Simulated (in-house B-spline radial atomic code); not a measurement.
Inner levels of francium as electrons are removed. A shift is the extra binding of the orbital against the neutral atom ([Rn] 7s1). Computed with a radial B-spline atomic code at the basis-set limit: non-relativistic Hartree-Fock, average of the configuration, point nuclei.

This level leaves out relativity, spin-orbit splitting included, which matters for heavy ions.

```tsv
ion	configuration	shift of 1s (eV)	shift of 3s (eV)	shift of 2p (eV)	radius of 1s (bohr)	radius of 3s (bohr)	radius of 2p (bohr)	Σ<r²> (bohr²)	change of density at nucleus (bohr⁻³)
Fr56+	[Ar] 3d10 4s2 4p1	3198.59	2955.55	3151.2	0.017386	0.17768	0.061436	0.94866	1265.49
Fr57+	[Ar] 3d10 4s2	3304.18	3040.77	3248.98	0.017386	0.17749	0.061424	0.81731	1358.96
Fr58+	[Ar] 3d10 4s1	3406.04	3123.01	3344.68	0.017386	0.1775	0.061412	0.68453	-546.91
Fr59+	[Ar] 3d10	3508.75	3205.78	3441.12	0.017385	0.17738	0.0614	0.55374	-2490.96
Fr60+	[Ar] 3d9	3708.34	3343.91	3632.71	0.017386	0.17663	0.061349	0.52368	-2311.28
Fr61+	[Ar] 3d8	3910.24	3483.13	3826.28	0.017386	0.17589	0.061297	0.49435	-2128.77
Fr62+	[Ar] 3d7	4114.45	3623.43	4021.85	0.017386	0.17515	0.061244	0.46573	-1943.4
Fr63+	[Ar] 3d6	4320.96	3764.8	4219.39	0.017386	0.17442	0.061189	0.43779	-1755.19
Fr64+	[Ar] 3d5	4529.77	3907.25	4418.9	0.017386	0.17369	0.061134	0.4105	-1564.12
Fr65+	[Ar] 3d4	4740.88	4050.78	4620.38	0.017386	0.17296	0.061077	0.38387	-1370.18
Fr66+	[Ar] 3d3	4954.29	4195.37	4823.82	0.017386	0.17224	0.06102	0.35785	-1173.37
```

Timing: 12 timed runs behind this took 0.03 to 0.11 s of wall time each (median 0.06 s), on one thread (processor not recorded).
